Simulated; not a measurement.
Results of a calculation; reference values are marked as such.
Species: Er29+. Configuration: [Kr] 4d3.

Level of theory: scalar-relativistic Kohn-Sham, BP86, spin-polarised, spherical densities, point nucleus; open shells are filled with parallel spins first (spin-orbit coupling, left out, can overturn this in heavy ions) (a radial shooting solver on a logarithmic mesh with Libxc functionals).

Energy parts (eV):
total: -344668.39
kinetic: 374756.19
electron-nucleus: -802786.40
Hartree: 89855.52
exchange-correlation: -6493.71

Orbitals (lengths in bohr, moments of r in powers of bohr; <r^-3> diverges for s and p1/2; r(90%) holds 90 % of the orbital's charge):
orbital	occ.	eigenvalue (eV)	<r^-3>	r(90%)	<r>	<r^2>
1s up	1	-58435.99	-	0.0369	0.02037	0.0005677
1s down	1	-58435.95	-	0.0369	0.02037	0.0005677
2s up	1	-10695.75	-	0.134	0.08643	0.008826
2s down	1	-10692.99	-	0.134	0.08642	0.008825
2p up	3	-9581.453	14330	0.125	0.07669	0.007181
2p down	3	-9579.245	14330	0.125	0.07668	0.007179
3s up	1	-3189.822	-	0.328	0.2237	0.05716
3s down	1	-3188.428	-	0.327	0.2237	0.05710
3p up	3	-2850.702	3145	0.332	0.2225	0.05730
3p down	3	-2849.151	3146	0.332	0.2224	0.05723
3d up	5	-2432.426	418.2	0.312	0.2013	0.04742
3d down	5	-2430.112	418.1	0.312	0.2013	0.04738
4s up	1	-1351.177	-	0.661	0.4667	0.2445
4s down	1	-1343.737	-	0.661	0.4668	0.2447
4p up	3	-1228.115	913.9	0.687	0.4813	0.2616
4p down	3	-1220.767	912.3	0.688	0.4816	0.2620
4d up	3	-1068.720	115.7	0.708	0.4860	0.2697
4d down	0	-1061.445	115.6	0.709	0.4865	0.2703

The highest occupied level is 4d up at -1068.7 eV. The density falls to 0.001 e/bohr^3 at r = 1.25 bohr. Spin moment in Bohr magnetons: 3.

Time and hardware: the run behind this needed 0.21 s of wall time on one thread (processor not recorded).
